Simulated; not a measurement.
Here is a job for the program.
Input:
```yaml
crystal:
  periodic: [false, false, false]
  atoms:
    - {symbol: B, position_ang: [0.05816786, -0.14995869, 0.09579809]}
    - {symbol: Br, position_ang: [-1.67547427, -1.14586405, -0.13909504]}
    - {symbol: Br, position_ang: [0.30992877, 1.50160966, -0.87555583]}
    - {symbol: Br, position_ang: [1.77386110, -0.48280563, 1.02732508]}
basis:
  gaussian:
    orbitals: 3-21G.json
hamiltonian:
  xc: hf
relax: {}
```
The basis file holds 3-21G in the JSON format of the Basis Set Exchange.

Question: What does this run give for the number of basis functions, Mulliken (on the basis functions themselves) charges in atom order, dipole moment, total energy at the end of the optimisation?

Answer: 
```
Quantity                                                                                             Value
------------------------------------------------------------------  --------------------------------------
number of basis functions                                                                               78
Mulliken (on the basis functions themselves) charges in atom order  B1 -0.04, Br2 0.01, Br3 0.01, Br4 0.01
dipole moment                                                                                       0.00 D
total energy at the end of the optimisation                                                  -7704.7836 Eh
```
